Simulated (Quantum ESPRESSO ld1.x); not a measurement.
The numbers below are computed, except where a source is named.
Q: The mean radii <r> (bohr) of the occupied orbitals of an atom or ion are listed with their occupations. Level of theory: scalar-relativistic Kohn-Sham, LDA (Slater exchange, VWN5 correlation), spin-polarised, spherical densities, point nucleus (ld1.x of Quantum ESPRESSO 7.5).

| orbital | occ. | <r> |
|---|---|---|
| 1s up | 1 | 0.01364 |
| 1s down | 1 | 0.01364 |
| 2s up | 1 | 0.05730 |
| 2s down | 1 | 0.05729 |
| 2p up | 3 | 0.05341 |
| 2p down | 3 | 0.05341 |
| 3s up | 1 | 0.1478 |
| 3s down | 1 | 0.1478 |
| 3p up | 3 | 0.1521 |
| 3p down | 3 | 0.1521 |
| 3d up | 5 | 0.1383 |
| 3d down | 5 | 0.1383 |
| 4s up | 1 | 0.3196 |
| 4s down | 1 | 0.3196 |
| 4p up | 3 | 0.3441 |
| 4p down | 3 | 0.3440 |
| 4d up | 5 | 0.3563 |
| 4d down | 5 | 0.3561 |
| 4f up | 7 | 0.3507 |
| 4f down | 7 | 0.3501 |
| 5s up | 1 | 0.6474 |
| 5s down | 1 | 0.6461 |
| 5p up | 3 | 0.7146 |
| 5p down | 3 | 0.7139 |
| 5d up | 4 | 0.7952 |
| 6s up | 1 | 1.169 |
| 6s down | 1 | 1.176 |

Name the element and its charge. Open shells, if any, are filled with parallel spins first.

A: Z = 92, uranium, charge +18: U18+ in [Xe] 4f14 5d4 6s2. The 1s radius gives Z: for a bare nucleus <r> = (2 gamma + 1)/(2Z) with gamma = sqrt(1 - (Z/c)^2), 0.01349 bohr for Z = 92, and screening makes it slightly larger (0.01364 here). The occupations add up to 74, and the charge is Z minus that.

The run behind this took 1.5 s (wall time) on one thread (processor not recorded).
